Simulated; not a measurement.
Results of a calculation; reference values are marked as such.
Neutral flerovium, 114 electrons, occupied as [Rn] 5f14 6d10 7s2 7p2 (a chosen configuration; the ground configuration is not known). Level of theory: Dirac Kohn-Sham, LDA (Slater exchange, Perdew-Zunger correlation), spin-unpolarised, spherical densities, point nucleus; open shells fill j = l - 1/2 first (a radial shooting solver on a logarithmic mesh with Libxc functionals).

Unscreened Slater integrals over Kohn-Sham orbitals (hartree). Large and small components are both included. Empty in this configuration: 7p3/2.

F0(7p1/2,7p1/2): 0.32330
F0(7p1/2,6d5/2): 0.38789
G3(7p1/2,6d5/2): 0.086157
F0(7p1/2,7s1/2): 0.35862
G1(7p1/2,7s1/2): 0.23078
F0(7p1/2,6d3/2): 0.39357
G1(7p1/2,6d3/2): 0.10197
F0(7p1/2,7p3/2): 0.25097
G2(7p1/2,7p3/2): 0.10285
F0(6d5/2,6d5/2): 0.55843
F2(6d5/2,6d5/2): 0.29515
F4(6d5/2,6d5/2): 0.19759
F0(6d5/2,7s1/2): 0.46124
G2(6d5/2,7s1/2): 0.16863
F0(6d5/2,6d3/2): 0.57942
F2(6d5/2,6d3/2): 0.30578
G2(6d5/2,6d3/2): 0.30373
G4(6d5/2,6d3/2): 0.20393
F0(6d5/2,7p3/2): 0.27410
F2(6d5/2,7p3/2): 0.076005
G1(6d5/2,7p3/2): 0.031865
G3(6d5/2,7p3/2): 0.024642
F0(7s1/2,7s1/2): 0.41056
F0(7s1/2,6d3/2): 0.47130
G2(7s1/2,6d3/2): 0.14784
F0(7s1/2,7p3/2): 0.26490
G1(7s1/2,7p3/2): 0.091929
F0(6d3/2,6d3/2): 0.60329
F2(6d3/2,6d3/2): 0.32069
F0(6d3/2,7p3/2): 0.27593
F2(6d3/2,7p3/2): 0.069458
G1(6d3/2,7p3/2): 0.022717
G3(6d3/2,7p3/2): 0.018934
F0(7p3/2,7p3/2): 0.21399
F2(7p3/2,7p3/2): 0.11063

The run behind this took 0.32 s (wall time) on one thread (processor not recorded).
